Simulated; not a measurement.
Isomers of C2H8SSi, relaxed with PBE0-D4/def2-TZVP; electronic energies, one conformer each and not always the lowest. Functionals use def2-TZVPP; CBS adds triple-zeta CCSD(T) − MP2 to the MP2 limit of def2-TZVPP and def2-QZVPP.

Q: Order them by energy at frozen-core CCSD(T)/CBS, lowest first. (Best estimate.)
A. `CCS[SiH3]`
B. `CSC[SiH3]`
C. `CC([SiH3])S`

A: A (0.0 kJ/mol), C (62.3 kJ/mol), B (67.1 kJ/mol).

Q: How do ωB97M-V, r2SCAN-D4, MP2/CBS(def2), B3LYP place them (kJ/mol, against `CCS[SiH3]`)? (An estimate is asked.)

A: The calculation gave: 
| isomer | ωB97M-V | r2SCAN-D4 | MP2/CBS(def2) | B3LYP |
| --- | --- | --- | --- | --- |
| `CC([SiH3])S` | 60.7 | 65.4 | 64.2 | 66.5 |
| `CSC[SiH3]` | 64.8 | 67.9 | 68.6 | 65.7 |

B3LYP here is the variant with VWN-RPA as its local correlation; programs differ in this.

Wall-clock times of runs on species here: PBE0-D4/def2-TZVP vibrational analysis (3 runs), 2.2 to 6.6 min each. They ran on 2 to 4 threads of Arm Neoverse V2 (where recorded). Some shared hosts; development build.
